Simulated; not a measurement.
All-electron atom: Fr I in [Rn] 7s1.

All-electron calculation, scalar-relativistic Kohn-Sham, MS2 meta-GGA, spin-unpolarised, spherical densities, finite nucleus; meta-GGA in the generalised Kohn-Sham scheme; Fermi nuclear charge, rms radius 5.6951 fm. Program: a radial shooting solver on a logarithmic mesh with Libxc functionals.

Energy parts (hartree):
total: -24247.8906
kinetic: 27894.5711
electron-nucleus: -60889.6184
Hartree: 9173.3918
exchange-correlation: -426.2351

Orbitals (lengths in bohr, moments of r in powers of bohr):
orbital,occ.,eigenvalue (hartree),<r^4>,<1/r>
1s,2,-3725.382,2.623e-07,111.4
2s,2,-681.9888,0.00003685,26.22
2p,6,-576.4534,0.00003195,22.50
3s,2,-168.4358,0.001306,9.704
3p,6,-138.6168,0.001505,8.641
3d,10,-110.4843,0.001160,8.062
4s,2,-40.89066,0.02732,4.205
4p,6,-31.11022,0.03718,3.748
4d,10,-20.48854,0.04825,3.381
4f,14,-8.99288,0.06430,3.018
5s,2,-8.17890,0.5616,1.831
5p,6,-5.31232,0.9412,1.584
5d,10,-2.13265,2.346,1.272
6s,2,-1.05562,18.54,0.7280
6p,6,-0.46302,51.71,0.5664
7s,1,-0.07787,2201,0.2149

The highest occupied level is 7s at -2.119 eV. The electron density at the nucleus is 4.457e+06 e/bohr^3 (large components only).

The run behind this took 0.16 s on one thread (processor not recorded).
